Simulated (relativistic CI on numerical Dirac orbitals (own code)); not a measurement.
**Pa³⁺ (5f2) in a crystal field**

Calculated by Dirac-Coulomb-Breit CI, KLI orbitals optimised for each configuration, QED by a radiative potential, one configuration in a parametric crystal field, unscaled Slater integrals (own radial code). With so little scaling, terms lie 10 to 35 % too far apart, which can change the order of excited levels.

Field parameters in Wybourne normalisation; cubic f-shell fields have B⁴₄ = √(5/14) B⁴₀ and B⁶₄ = −√(7/2) B⁶₀. The field is a parameter set, without covalency.

S is read from ⟨S²⟩ = S(S + 1).

Powder χT (cm³ K mol⁻¹) by Van Vleck's formula, with temperature-independent terms:

```
                                                                                                              Field      2 K     5 K    10 K    20 K   50 K  100 K  200 K  300 K
C2v, B20 = 430, B22 = 260, B40 = -840, B42 = 390, B44 = -1810, B60 = 1810, B62 = -290, B64 = -1220, B66 = -880 cm⁻¹   0.0328   0.082   0.164   0.325  0.715   1.07   1.36   1.47
C2v, B20 = -180, B22 = 710, B40 = 1450, B42 = -1080, B44 = -1310, B60 = -1440, B62 = 520, B64 = 440, B66 = 810 cm⁻¹   0.0268   0.067   0.134   0.268  0.637   1.02   1.33   1.46
                               D3d, B20 = -2300, B40 = 1770, B43 = -3750, B60 = -1120, B63 = -1530, B66 = -670 cm⁻¹   0.0184  0.0459  0.0918   0.184  0.457  0.815   1.11   1.24
                               D3d, B20 = 6230, B40 = -1310, B43 = -2900, B60 = -850, B63 = -1310, B66 = -1020 cm⁻¹     1.21    1.22    1.22    1.22   1.24   1.27   1.33   1.38
                                                           D3h, B20 = 2920, B40 = -600, B60 = -1530, B66 = -10 cm⁻¹     1.28    1.28    1.29     1.3   1.32   1.37   1.45   1.52
                                                                                    Oh, B40 = 4990, B60 = 1410 cm⁻¹  0.00595  0.0149  0.0298  0.0595  0.149  0.298  0.591  0.853
```

(1) For Oh, B40 = 4990, B60 = 1410 cm⁻¹: what effective moment follows at 300 K?

Answers

(1) μ_eff = √(8χT) = 2.61 μB. The LS value g√(J(J + 1)) of the free ion's ³H4 level is 3.58 μB. The ground level is a non-magnetic singlet, so χT starts at zero and rises through temperature-independent paramagnetism and the filling of excited levels.
